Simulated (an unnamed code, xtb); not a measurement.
One start, two levels: SiF2(CH3)2, start shape: tetrahedral.

```xyz
11

Si     0.0991     0.7172    -0.1123
F      0.6262     1.8343     1.0636
F     -0.1614     1.5277    -1.5900
C     -1.5210    -0.0887     0.4617
H     -2.1220    -0.3562    -0.4074
H     -1.2967    -0.9862     1.0379
H     -2.0758     0.6132     1.0844
C      1.4227    -0.6228    -0.3503
H      1.3857    -0.9927    -1.3749
H      2.4078    -0.2003    -0.1523
H      1.2354    -1.4456     0.3395
```
Charge 0, spin multiplicity 1.

With GFN2-xTB in xtb 6.7.1 the first stationary point (minimum) lies 33.56 kJ/mol below the start; the intended bonds are there, in a shape that is tetrahedral; point group C2v.

### Question
What does PBE0/def2-TZVP, restricted (unnamed code) give from the same start?

### Answer
The same connectivity: the first stationary point (minimum) lies 49.7 kJ/mol below the start; the intended bonds are there, in a shape that is tetrahedral; point group C2v.
Bonds (Å): Si1–F2 1.596, Si1–F3 1.596, Si1–C4 1.845, Si1–C8 1.845, C4–H5 1.093, C4–H6 1.093, C4–H7 1.092, C8–H9 1.093, C8–H10 1.092, C8–H11 1.093; angles (°): F2–Si1–F3 105.8, F2–Si1–C4 108.7, F2–Si1–C8 108.7, F3–Si1–C4 108.7, F3–Si1–C8 108.7, C4–Si1–C8 115.9, Si1–C4–H5 110.9, Si1–C4–H6 110.9, Si1–C4–H7 110.5, H5–C4–H6 108.2, H5–C4–H7 108.1, H6–C4–H7 108.1, Si1–C8–H9 110.9, Si1–C8–H10 110.5 (the first ones only).  Bonds are judged by distance (1.2 times the sum of covalent radii, 1.32 for bridging hydrogen, 1.5 where pieces are held stiffly; atoms across a flat four-ring of two O, N, S or halogen bridges, and doubly bridged s-block atoms, are not joined).
